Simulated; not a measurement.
Program: an electronic-structure code.

Input file:

```yaml
crystal:
  periodic: [false, false, false]
  atoms:
    - { symbol: B, position_ang: [-0.089731, 0.011488, -0.005781] }
    - { symbol: O, position_ang: [0.005309, -0.252646, 1.321061] }
    - { symbol: H, position_ang: [-0.832785, -0.450321, 1.750997] }
    - { symbol: Cl, position_ang: [1.432424, 0.392171, -0.849748] }
    - { symbol: "N", position_ang: [-1.280654, 0.006005, -0.747431] }
    - { symbol: H, position_ang: [-2.191637, -0.202143, -0.360418] }
    - { symbol: H, position_ang: [-1.286526, 0.214048, -1.736579] }
basis:
  gaussian: { orbitals: def2-SVP }
hamiltonian:
  xc: cam_b3lyp
  dispersion: d4
md:
  timestep: 2.0
  n_steps: 25
  ensemble: npt_langevin
  temperature: 1000.0
  initial_velocities: maxwell_boltzmann
  seed: 511475
  pressure: 1.0
```

Launched with:

```bash
$ dft run input.yaml --threads 1 --pin off --max-ram 2048MiB --backend cpu --events-out ev --progress --plain --runs-dir out
```

Task: What happens when this is run?

Result: The input was rejected before any iteration.

```
Error: invalid value for `basis.gaussian`: such a run doesn't read md.pressure; remove what it names
```

The CAM-B3LYP-D4/def2-SVP dynamics run behind this (7 atoms in its input) lasted 0.03 s of wall time on one thread of Arm Neoverse V1. The host was shared, and the program was a development build.
